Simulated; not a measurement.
These are the eigenvalues of the occupied orbitals of an atom or ion with whole-number occupations (hartree). Method: scalar-relativistic Kohn-Sham, SOGGA, spin-polarised, spherical densities, finite nucleus; Fermi nuclear charge, rms radius of each element as measured or else 0.836 A^(1/3) + 0.57 fm; computed with a radial shooting solver on a logarithmic mesh with Libxc functionals.

1s up: -5538.316
1s down: -5537.891
2s up: -1303.021
2s down: -1302.711
2p up: -1105.309
2p down: -1104.889
3s up: -517.7498
3s down: -516.6157
3p up: -461.3564
3p down: -460.2338

Which element is it, and in what charge state? The configuration may be excited. Open shells, if any, are filled with parallel spins first.

Answer. Z = 100, fermium, charge +84: Fm84+ in [Ne] 3s2 3p4. The list shows which subshells hold electrons but not how many an open one holds; the 1s level, -5538.3 hartree, gives Z - s = 105.2 by -(Z - s)^2/2, which with screening and relativity narrows Z to a few neighbours, and the depths of the outer levels then fix element, charge and occupations together.

Time and hardware: the calculation behind this took 0.12 s of wall time on one thread (processor not recorded).
